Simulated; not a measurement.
The gradient vanishes at this geometry of SiGeH4 (point group Cs).

```xyz
6

Si    -0.1523     0.0000    -0.5807
Ge    -0.4498     0.0000     1.8690
H      1.2256     0.0000    -1.1684
H     -0.8816     1.2005    -1.1190
H     -0.8816    -1.2005    -1.1190
H      1.1396     0.0000     2.1179
```
Charge 0, spin multiplicity 1.

### Question
Is this stationary point a minimum or a saddle point for PBE-D3(BJ)/def2-TZVP, restricted as run? Give the evidence from the Hessian.

### Answer
First-order saddle, 157i cm⁻¹. Modes (cm⁻¹): 157i, 293, 351, 393, 623, 816, 892, 906, 1852, 2113, 2121, 2151. The lowest imaginary mode moves mainly H6, H4, H5. Stepping along it and relaxing lowers the energy by 0.57 kcal/mol: the network is kept, and the end is three-dimensional, 5 bonds (1 Ge with 2 neighbours, 1 Si with 4 neighbours), SMILES [SiH3][GeH] (that point against this one: another conformation, H–Ge–Si–H torsions 44/73/171° against 0/123°), and the point group is then C1 (minimum). The finite-difference Hessian keeps the D3 coordination weights fixed.
